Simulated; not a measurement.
A set of 12 reactions (group exchange), with CCSD(T)/CBS values in kJ/mol:

```tsv
reaction	ΔE
`C=[C]([AlH2])[SnH3]` + `CF` → `F[CH2][SnH3]` + `C=[CH][AlH2]`	28.5
`N[SiH]1OCO1` + `C1NCO1` → `C1O[SiH2]O1` + `NC1NCO1`	116.4
`FC([SiH3])([SiH3])[SiH3]` + CH₄ → `CC(F)([SiH3])[SiH3]` + SiH₄	35.5
`CCBS` + `[CH3][Al]([Cl])[I]` → `[CH3][Al]([Cl])[BH]S` + `CCI`	210.3
`[NH2][AlH][BH]F` + `CCC` → `C[CH](C)[AlH][NH2]` + `BF`	-17.3
`CB(Cl)CBr` + `N=C[SiH3]` → `N=C[SiH2]CBr` + `CBCl`	12.7
`N[SiH2][S][AlH2]` + `C=CCF` → `C=C[SiH2][S][AlH2]` + `NCF`	59.3
`CCBS` + `C[SiH3]` → `C[SiH2]BS` + `CC`	9.4
`O[Si](O)(O)[TeH]` + `NC1=NC1F` → `N[Si](O)(O)O` + `FC1N=C1[TeH]`	-13.6
`CC#[C][GeH2][OH]` + `CCCCO` → `[OH][GeH2][OH]` + `CC#CCCCC`	-79.2
`C#CC(C)(C)F` + `C=S` → `CC(C)(F)C=S` + `C#C`	-8.3
`BCBC` + `CCO` → `CBCCO` + `BC`	18.6
```

Computed with an electronic-structure code on PBE0-D4/def2-TZVP structures; ΔE is electronic, products minus reactants. CCSD(T)/CBS adds triple-zeta CCSD(T) − MP2 to the extrapolated MP2 energy (def2 sets, frozen cores). This one scheme is used for every species. DFT in def2-TZVPP. Elements past krypton have def2 core potentials. For Br, Ge, I, Sn, Te outer-core shells are correlated without core-valence functions, which leaves a few kJ/mol of doubt a bond. Scalar relativity is left out up to krypton. One conformer a species, not always the lowest.

Question: Give the mean, mean absolute and largest difference (level minus CCSD(T)/CBS, kJ/mol) for: PBE-D4, r2SCAN-D4, ωB97X-V, ωB97M-V, r2SCAN, PBE0, HF/def2-TZVPP, MP2/def2-TZVPP, CCSD/def2-TZVPP, CCSD(T)/def2-TZVPP, HF/def2-QZVPP, MP2/def2-QZVPP, SCS-MP2/def2-QZVPP, MP2/CBS(def2). (Estimate.)

Answer: Computed: 
```tsv
level	mean	mean absolute	largest
PBE-D4	-0.1	6.9	24.4
r2SCAN-D4	1.1	3.4	14.4
ωB97X-V	0.4	3.7	15.2
ωB97M-V	0.7	3.2	11.0
r2SCAN	1.3	3.4	14.4
PBE0	1.9	5.4	24.0
HF/def2-TZVPP	4.1	7.6	20.3
MP2/def2-TZVPP	0.7	3.3	9.8
CCSD/def2-TZVPP	0.5	2.1	-4.4
CCSD(T)/def2-TZVPP	-0.2	1.8	4.2
HF/def2-QZVPP	4.0	7.5	19.8
MP2/def2-QZVPP	0.7	3.8	10.5
SCS-MP2/def2-QZVPP	0.4	2.7	5.2
MP2/CBS(def2)	0.9	4.3	11.4
```

The largest T1 diagnostic in the set is 0.016, for `C=S` (customary mark 0.02).

CCSD(T)/CBS is a level of theory with its own doubt, and the functionals carry their triple-zeta basis error, so these figures describe this set and don't rank the functionals.

Wall times of runs on species here (4 to 19 atoms): PBE-D4/def2-TZVPP single point (47 runs), 0.3 to 7 s each on 2 to 4 threads, plus one NVIDIA H100 GPU for 4 of the runs; B97M-V/def2-TZVPP single point (37 runs), 0.85 to 17 s each on 2 to 4 threads, plus one NVIDIA H100 GPU for 2 of the runs; MP2/def2-QZVPP single point (36 runs), 3.4 to 44 s each on 2 to 4 threads, plus one NVIDIA H100 GPU for 5 of the runs; PBE0-D4/def2-TZVP vibrational analysis (36 runs), 1.7 s to 4.3 min each on 2 to 4 threads, plus one NVIDIA H100 GPU for one of the runs. They ran on various AMD EPYC, Arm Neoverse and Intel Xeon processors (where recorded). Some hosts and some GPUs were shared with other jobs. The program was a development build.
